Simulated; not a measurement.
Consider the substitution at a C–C bond: `C=CCC#CC` + `[OH][GeH3]` → `CC#C[O][GeH3]` + propene.

Computed with an electronic-structure code on PBE0-D4/def2-TZVP structures; ΔE is electronic, products minus reactants. CCSD(T)/CBS adds triple-zeta CCSD(T) − MP2 to the extrapolated MP2 energy (def2 sets, frozen cores). Functionals use def2-TZVPP. For Ge outer-core shells are correlated without core-valence functions, which leaves a few kJ/mol of doubt a bond. Scalar relativity is left out up to krypton. Each species was taken in one conformer, which may not be the lowest.

Q: Is it downhill or uphill in electronic energy at CCSD(T)/CBS, and by how much? (Estimate.)

A: the program gave: Uphill: ΔE = +63.6 kJ/mol.

Q: What do these levels give: PBE0-D4, ωB97X-V, ωB97M-V, PBE, r2SCAN, CCSD(T)/def2-TZVPP? (An estimate is asked.)

A: Computed: PBE0-D4 51.3, ωB97X-V 52.8, ωB97M-V 55.3, PBE 47.1, r2SCAN 50.3, CCSD(T)/def2-TZVPP 59.9 kJ/mol.

Largest T1 diagnostic among the species: 0.012.

From PBE to PBE0 (25 % exact exchange), in def2-TZVPP and without D4, ΔE moves by +3.7 kJ/mol. In def2-TZVPP, CCSD(T) changes the Hartree–Fock value by +6.4 kJ/mol (the triples alone add −0.2 kJ/mol) and MP2 changes it by +11.5 kJ/mol.

Wall-clock times of runs on species here (6 to 14 atoms): B97M-V/def2-TZVPP single point (2 runs), 1.1 to 3.1 s each; CCSD(T)/def2-TZVPP single point (4 runs), 2.5 s to 19 min each. They ran on 2 to 4 threads of Arm Neoverse V1 or Intel Xeon 6975P-C (where recorded). Some hosts were shared, and the program was a development build.
